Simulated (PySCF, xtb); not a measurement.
Al(H)(F)2(NH3) (AlF2H4N), SMILES N.[F][AlH][F] (of its parts, which are bonded in the computed structure), neutral, multiplicity 1.

Harmonic wavenumbers (cm⁻¹) from GFN2-xTB run with xtb at its own minimum, in rising order: 65, 115, 158, 182, 355, 398, 407, 572, 632, 680, 822, 1216, 1479, 1481, 1997, 3347, 3404, 3410.

**Question.** What does TPSSh-D3(BJ)/def2-SVP (PySCF 2.14.0) give at its own minimum? (Estimate from the structure and the level; the computed values follow.)

**Answer.** 106, 135, 195, 251, 449, 574, 582, 681, 698, 767, 897, 1223, 1629, 1641, 1975, 3431, 3550, 3561. Paired by order, the mean absolute difference is 93 cm⁻¹ and the zero-point energies are 29.6 and 31.9 kcal/mol.
